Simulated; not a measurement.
Reactions of C$_{3}$H$_{4}$Cl$_{2}$ (`CC(Cl)=CCl`).

Program: an electronic-structure code. Geometries: PBE0-D4/def2-TZVP. ΔE: electronic, gas phase. CCSD(T)/CBS is the MP2 limit (def2-TZVPP, def2-QZVPP) plus CCSD(T) − MP2 in def2-TZVPP, frozen cores. This one scheme is used for every species, atoms too. Double bonds are as drawn, so ΔE can hold a change between cis and trans. DFT in def2-TZVPP. Open shells (•) are unrestricted, without spin–orbit coupling. Spin–orbit coupling would lower the free atoms: a little for C, Cl. For Br outer-core shells are correlated without core-valence functions, so the limit isn't a true one: a few kJ/mol of doubt a bond, and 10 to 20 or more in all where bonds break to atoms. Scalar relativity is left out up to krypton. Each species was taken in one conformer, which may not be the lowest.

```json
{"reaction": "`C/C(Cl)=C\\Cl` + HCl → `ClC=C(Cl)Cl` + CH₄", "B2PLYP (kcal/mol)": "10.0", "PBE0-D4 (kcal/mol)": "10.1", "CCSD/CBS(def2) (kcal/mol)": "11.9"}
{"reaction": "`C/C(Cl)=C\\Cl` → 3 C• + 2 Cl• + 4 H•", "B2PLYP (kcal/mol)": "810.5", "PBE0-D4 (kcal/mol)": "832.5", "CCSD/CBS(def2) (kcal/mol)": "803.2"}
{"reaction": "`C/C(Cl)=C\\Cl` + H₂O → `C/C(O)=C/Cl` + HCl", "B2PLYP (kcal/mol)": "-4.0", "PBE0-D4 (kcal/mol)": "-4.2", "CCSD/CBS(def2) (kcal/mol)": "-2.6"}
{"reaction": "`C/C(Cl)=C\\Cl` + HBr → `Cl/C=C(/Cl)Br` + CH₄", "B2PLYP (kcal/mol)": "9.1", "PBE0-D4 (kcal/mol)": "9.6", "CCSD/CBS(def2) (kcal/mol)": "10.6"}
{"reaction": "`C/C(Cl)=C\\Cl` + `[AlH3]` → `C/C(Cl)=[CH]\\[AlH2]` + HCl", "B2PLYP (kcal/mol)": "-19.7", "PBE0-D4 (kcal/mol)": "-19.4", "CCSD/CBS(def2) (kcal/mol)": "-20.4"}
{"reaction": "`C/C(Cl)=C\\Cl` + `C=O` → `C/C(C=O)=C\\Cl` + HCl", "B2PLYP (kcal/mol)": "-18.1", "PBE0-D4 (kcal/mol)": "-18.7", "CCSD/CBS(def2) (kcal/mol)": "-17.3"}
{"reaction": "`C/C(Cl)=C\\Cl` + H₂ → `C=C(C)Cl` + HCl", "B2PLYP (kcal/mol)": "-20.4", "PBE0-D4 (kcal/mol)": "-18.8", "CCSD/CBS(def2) (kcal/mol)": "-21.5"}
```

Problem. Give the CCSD(T)/CBS values in the same order. (Best estimate.)

Solution. The calculation gave: 11.1, 819.2, -2.1, 9.7, -20.3, -17.5, -19.9 kcal/mol.

Largest T1 diagnostic: 0.015, for `C=O`.

Wall-clock times of runs on species here (2 to 11 atoms): PBE0-D4/def2-TZVPP single point (14 runs), 0.05 to 4.3 s each on 2 to 4 threads; PBE0-D4/def2-TZVP vibrational analysis (11 runs), 0.15 s to 2 min each on 2 to 4 threads; CCSD(T)/def2-QZVPP single point (7 runs), 0.15 to 7 s each on 2 threads; PBE0-D4/def2-TZVP relaxation (14 runs), 0.15 to 67 s each on 2 to 4 threads; CCSD(T)/def2-TZVPP single point (14 runs), 0.1 s to 4.7 min each on 2 to 4 threads; MP2/def2-QZVPP single point (7 runs), 9 to 36 s each on 2 to 4 threads. They ran on various AMD EPYC, Arm Neoverse and Intel Xeon processors (where recorded). Some hosts were shared, and the program was a development build.
